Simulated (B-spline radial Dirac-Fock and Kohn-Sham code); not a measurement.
**Neutral dubnium: differential elastic cross section for electrons at 7.69 keV**

These are calculated numbers from an atomic code on a B-spline grid; the model is relativistic (Dirac) partial waves in the static field of the Dirac-Fock atom with Furness-McCarthy exchange, without polarisation or absorption potentials.

```tsv
θ (°)	dσ/dΩ (a₀²/sr)	Sherman function
5	33.9	0.001
10	4.79	0.000
15	1.53	-0.006
20	0.709	-0.012
25	0.383	-0.008
30	0.228	0.014
35	0.147	0.047
40	0.100	0.072
45	0.0711	0.069
50	0.0524	0.026
55	0.0406	-0.052
60	0.0335	-0.139
65	0.0294	-0.197
70	0.0272	-0.201
75	0.0258	-0.153
80	0.0245	-0.068
85	0.0229	0.035
90	0.0207	0.146
95	0.0180	0.259
100	0.0148	0.366
105	0.0115	0.459
110	0.00864	0.502
115	0.00653	0.417
120	0.00562	0.122
125	0.00620	-0.248
130	0.00845	-0.437
135	0.0124	-0.451
140	0.0178	-0.395
145	0.0245	-0.325
150	0.0319	-0.259
155	0.0395	-0.202
160	0.0467	-0.152
165	0.0531	-0.109
170	0.0580	-0.070
175	0.0612	-0.035
```

The total elastic cross section is 4.58 a₀², the first transport cross section 0.324 a₀² and the second, weighted with (3/2) sin²θ, 0.437 a₀². The mean deflection is ⟨1 − cos θ⟩ = 0.0707, and 2.4 % of the collisions scatter beyond 90°.

On this grid of angles the cross section has a minimum near 120°.
